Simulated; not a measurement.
Reaction (substitution at a C–O bond): `C[O][Mo]([F])([F])([F])([F])[O]C` + `[OH][GeH3]` → `C[O][GeH3]` + `C[O][Mo]([OH])([F])([F])([F])[F]`

Program: an electronic-structure code. Geometries: PBE0-D4/def2-TZVP. ΔE: electronic, gas phase. CCSD(T)/CBS is the MP2 limit (def2-TZVPP, def2-QZVPP) plus CCSD(T) − MP2 in def2-TZVPP, frozen cores. DFT in def2-TZVPP. B3LYP here is the variant with VWN-RPA as its local correlation; programs differ in this. HSE06 is defined as in plane-wave codes. def2 core potentials past Kr. For Ge, Mo outer-core shells are correlated without core-valence functions, which leaves a few kJ/mol of doubt a bond. Scalar relativity is left out up to krypton. Each species was taken in one conformer, which may not be the lowest.

| level | ΔE (kJ/mol) | difference from CCSD(T)/CBS |
| --- | --- | --- |
| r2SCAN-D4 | 30.1 | -1.8 |
| PBE0-D4 | 30.0 | -1.9 |
| B3LYP-D4 | 31.9 | 0.0 |
| r2SCAN0-D4 | 29.9 | -2.0 |
| HSE06-D4 | 30.1 | -1.8 |
| PBE0 | 29.2 | -2.7 |
| B3LYP | 31.1 | -0.8 |
| r2SCAN0 | 29.3 | -2.6 |
| CCSD/def2-SVP | 37.4 | 5.5 |
| HF/CBS(def2) | 28.6 | -3.3 |
| CCSD(T)/CBS | 31.9 | 0 |

Largest T1 diagnostic among the species: 0.024, so the coupled-cluster value is less sure than usual.

At CCSD(T), def2-SVP lies +7.3 kJ/mol from the extrapolated value and def2-TZVPP +0.0 kJ/mol. Leaving LDA and LC-ωPBE aside and taking each functional with its dispersion term where it has one, the values, not all of them listed here, spread over 7.0 kJ/mol, from ωB97M-V to B2PLYP.

CCSD(T)/CBS has its own doubt, a few kJ/mol and more with outer-core shells, so smaller differences from it don't rank the levels.

Wall-clock times of runs on species here (6 to 15 atoms): HSE06-D4/def2-TZVPP single point, 2 s on 2 threads; PBE0-D4/def2-TZVP vibrational analysis (4 runs), 11 s to 3.5 min each on 2 to 4 threads, plus one NVIDIA H100 GPU for 2 of the runs. They ran on AMD EPYC 7R13 or Intel Xeon 6975P-C (where recorded). Some hosts and some GPUs were shared, and the program was a development build.
